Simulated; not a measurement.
Born–Oppenheimer molecular dynamics of F2GeH2 (5 atoms, charge 0, multiplicity 1). It starts at the highest image of a converged band, a first-order saddle point between two minima.

Computed with RKS B3LYP/def2-SVP.

```json
{
  "ensemble": "NVE (velocity Verlet)",
  "time step": "0.5 fs",
  "steps asked": "200",
  "starting velocities drawn for": "300 K",
  "seed": "11217"
}
```

First frame:

```xyz
5
Properties=species:S:1:pos:R:3
Ge -0.240 -0.092 0.337
H 0.980 0.065 1.419
F 1.759 0.010 0.375
F -0.682 1.345 -0.554
H -0.562 -1.222 -0.689
```

Problem. What does the run give?

Solution. All steps were run.

```
steps done                                               : 200
time covered                                             : 100 fs
mean temperature over the second half                    : 2078 K
spread of the potential energy over the second half      : 17.8 meV per atom
mean potential energy of the second half above the start : -138.0 meV per atom
```

The conserved energy stayed within 0.51 meV per atom of its start (net change -0.057 meV per atom), so the integration is sound. The kinetic energy rose, since the run started high on the potential surface and went downhill. It ends in pieces (FGeH + FH), so much of that is their flight and rotation, not heat. A run of 0.1 ps of so small a system gives no equilibrium averages. The orbitals stay closed-shell, which can raise the energy where a bond breaks towards radicals; this wasn't checked here.

Problem. What happens to the structure?

Solution. Between its relaxed ends the band would form H2–F3 and break Ge1–H2, Ge1–F3. These pairs go: H2–F3 1.30 → 0.88 Å, Ge1–H2 1.64 → 3.41 Å, Ge1–F3 2.00 → 4.07 Å. In the last frame they stand as after the step (other bonds may differ from the relaxed reactants and products). It ends as FGeH + FH. Pairs count as bonded within 1.25 times the sum of covalent radii (0.12 Å more for H–H). Another seed would give other details.

Problem. How do temperature and energy run in time?

Solution. 
```
time (fs)  T (K)  potential energy less start (eV)  conserved less start (meV/atom)
        0    300                             0.000                             0.00
        3    181                             0.046                             0.08
        6    231                             0.027                             0.07
        9    467                            -0.064                             0.09
       12    983                            -0.265                            -0.03
       15   1361                            -0.410                             0.23
       18   1755                            -0.564                            -0.07
       21   2106                            -0.701                            -0.13
       24   2302                            -0.775                             0.33
       27   2351                            -0.795                             0.02
       30   2473                            -0.845                            -0.34
       33   2304                            -0.777                             0.05
       36   2114                            -0.703                             0.18
       39   2237                            -0.753                            -0.49
       42   2089                            -0.696                            -0.40
       45   1822                            -0.589                             0.25
       48   2060                            -0.684                            -0.21
       51   2253                            -0.760                            -0.46
       54   2122                            -0.706                             0.10
       57   2166                            -0.722                             0.35
       60   2298                            -0.776                            -0.15
       63   2321                            -0.785                            -0.17
       66   2226                            -0.745                             0.32
       69   2175                            -0.726                             0.11
       72   2443                            -0.833                            -0.43
       75   2285                            -0.770                            -0.14
       78   1929                            -0.630                             0.24
       81   2132                            -0.713                            -0.48
       84   1970                            -0.650                            -0.45
       87   1609                            -0.506                             0.24
       90   1804                            -0.584                            -0.10
       93   1935                            -0.636                            -0.39
       96   1794                            -0.579                             0.07
       99   1822                            -0.588                             0.37
```

Run time: 6.5 min on 1 thread of Arm Neoverse V1, on a shared host, peak memory 0.13 GiB.
